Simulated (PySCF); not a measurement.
C₄H₁₀N, SMILES CC(C)(C)[NH], multiplicity 2.

The structure is a stationary point at PBE-D3(BJ)/def2-SVP. The isomer is the one that the SMILES or the coordinates give; other isomers of the formula were not compared. One conformer was computed; it need not be the lowest.

All values below come from PBE-D3(BJ)/def2-SVP in PySCF.

Frequencies are harmonic and unscaled.

Computed normal modes with their intensities:
```
mode  ν (cm⁻¹)  IR (km/mol)  moving atoms (share of kinetic energy)
----  --------  -----------  --------------------------------------
1          198         13.5                          H 86 %, N 11 %
2          216         24.5                  H 57 %, N 30 %, C 13 %
3          262          0.1                                  H 94 %
4          262          0.8                                  H 97 %
5          325          1.1                  C 44 %, H 41 %, N 15 %
6          335          3.1                          H 52 %, C 44 %
7          403          0.5                  H 42 %, C 39 %, N 20 %
8          437          3.2                          H 58 %, C 36 %
9          448          8.7                  C 43 %, H 35 %, N 22 %
10         738          0.4                  C 65 %, H 22 %, N 13 %
11         894          0.3                          H 60 %, C 40 %
12         898          0.6                          H 54 %, C 43 %
13         911          0.5                  H 40 %, N 33 %, C 26 %
14         916          0.0                          H 82 %, C 18 %
15         964          0.0                          H 65 %, C 35 %
16         984          9.7                          H 68 %, C 29 %
17        1104         37.9                          H 65 %, C 30 %
18        1160          6.6                          C 67 %, H 33 %
19        1185         15.5                          C 62 %, H 32 %
20        1296          8.4                          H 70 %, C 27 %
21        1311          3.6                          H 81 %, C 19 %
22        1331         12.6                          H 67 %, C 32 %
23        1350          3.5                          H 75 %, C 24 %
24        1390          0.2                                  H 96 %
25        1402          0.2                                  H 97 %
26        1402          0.7                                  H 96 %
27        1416          6.4                                  H 95 %
28        1421          5.5                           H 92 %, C 8 %
29        1439         12.7                                  H 92 %
30        2962         18.2                                  H 97 %
31        2964         19.9                                  H 97 %
32        2975         13.0                                  H 97 %
33        3053          0.0                           H 91 %, C 9 %
34        3056         32.3                           H 91 %, C 9 %
35        3067          7.6                           H 91 %, C 9 %
36        3067          7.2                          H 90 %, C 10 %
37        3072         26.5                           H 91 %, C 9 %
38        3073         21.4                           H 91 %, C 9 %
39        3257         18.9                                  H 93 %
```
